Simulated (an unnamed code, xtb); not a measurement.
**Relative energy of two isomers of C6H4N2**

Structure X is `C=CC=C(C#N)C#N`, a singlet and structure Y is `N#C[C@@H]1C=C[C@H]1C#N`, a singlet. Both are isolated molecules in the gas phase, relaxed with r2SCAN-D4/def2-SVP; the shapes shown needn't be the lowest conformers.

X (Å):

```yaml
atoms:
  - { symbol: C, position_ang: [0.5344, 1.6519, -0.9323] }
  - { symbol: C, position_ang: [-0.0354, 0.9408, 0.0637] }
  - { symbol: C, position_ang: [0.1678, 1.2630, 1.4494] }
  - { symbol: C, position_ang: [-0.3870, 0.5741, 2.4997] }
  - { symbol: C, position_ang: [-0.1336, 0.9614, 3.8520] }
  - { symbol: C, position_ang: [-1.2393, -0.5567, 2.2917] }
  - { symbol: N, position_ang: [0.0770, 1.2823, 4.9527] }
  - { symbol: N, position_ang: [-1.9314, -1.4756, 2.1046] }
  - { symbol: H, position_ang: [0.3699, 1.3938, -1.9815] }
  - { symbol: H, position_ang: [1.1802, 2.5105, -0.7200] }
  - { symbol: H, position_ang: [-0.6794, 0.0838, -0.1672] }
  - { symbol: H, position_ang: [0.8088, 2.1166, 1.6941] }
```

Y (Å):

```yaml
atoms:
  - { symbol: C, position_ang: [-0.5426, 2.4110, -0.0461] }
  - { symbol: C, position_ang: [-0.1689, 1.0940, 0.4465] }
  - { symbol: C, position_ang: [-1.2775, 0.1857, 0.9603] }
  - { symbol: C, position_ang: [-0.7753, 0.0905, 2.2003] }
  - { symbol: C, position_ang: [0.3849, 1.0408, 1.9380] }
  - { symbol: C, position_ang: [1.7359, 0.5244, 2.0962] }
  - { symbol: N, position_ang: [-0.8602, 3.4631, -0.4274] }
  - { symbol: N, position_ang: [2.8082, 0.0908, 2.2191] }
  - { symbol: H, position_ang: [0.5189, 0.6114, -0.2704] }
  - { symbol: H, position_ang: [-2.1570, -0.2200, 0.4545] }
  - { symbol: H, position_ang: [-1.0577, -0.4557, 3.1036] }
  - { symbol: H, position_ang: [0.2985, 2.0160, 2.4491] }
```

Energies in hartree; the thermal terms are from GFN2-xTB frequencies at re-optimised GFN2-xTB minima (ideal gas, soft modes damped towards free rotors, one conformer each, 298.15 K, 1 atm) and include the zero-point energy:

```
                              X           Y
E, CCSD(T)/def2-SVP  −339.275400  −339.257476
    E, MP2/def2-SVP  −339.189247  −339.174230
  E, MP2/def2-TZVPP  −339.795803  −339.780503
  zero-point energy     0.080678     0.082261
       H(298 K) − E     0.089744     0.090387
       G(298 K) − E     0.047696     0.051095
```

Question: Correct the CCSD(T) difference for the basis set by the MP2 change, then work out ΔE, ΔE₀, ΔH and ΔG for X → Y in kJ/mol (1 Eh = 2625.50 kJ/mol) and the equilibrium ratio [Y]/[X].

Answer: 1. Differences Y − X: CCSD(T) +0.017924, MP2 in the small set +0.015017, MP2 in the large set +0.015300 Eh.
2. ΔE = +0.017924 + (+0.015300 − (+0.015017)) = +0.018207 Eh = +47.80 kJ/mol.
3. ΔE₀ = ΔE + ΔZPE = +0.018207 + (+0.001583) Eh = +51.96 kJ/mol.
4. ΔH = ΔE + (+0.000643) Eh = +49.49 kJ/mol.
5. ΔG = ΔE + (+0.003399) Eh = +56.73 kJ/mol, so ΔS = (ΔH − ΔG)/T = −24.3 J/(mol K).
6. kT = 0.9442 mEh, so K = [Y]/[X] = exp(−ΔG/kT) = exp(−22.88) ≈ 1.2 × 10^−10.

Structure X is favoured at this temperature. An error of 4 kJ/mol in ΔG would change K by a factor of 5. HF/STO-3G gave ΔE the other sign. Mirror images and further conformers aren't counted.

As drawn, Y has 2 C–C in place of 1 C=C. Structure X has no ring, Y a 4-membered ring.

Other levels gave ΔE = +4.4 (GFN2-xTB); −29.4 (HF/STO-3G, GFN2-xTB geometries); +59.2 (r2SCAN-D4/def2-SVP//GFN2-xTB); +57.6 (r2SCAN-D4/def2-SVP); +50.1 (HF/def2-SVP); +39.4 (MP2/def2-SVP); +47.1 (CCSD(T)/def2-SVP) kJ/mol. The correlated steps freeze 8 core orbitals. Programs: unnamed code, xtb 6.7.1.

Wall times with 12 atoms in the input: unnamed code (10 runs), 0.16 to 20 s each. They ran on 4 threads of Arm Neoverse V1. Each time covers all that its run computed. The hosts were shared, and the unnamed code was a development build.
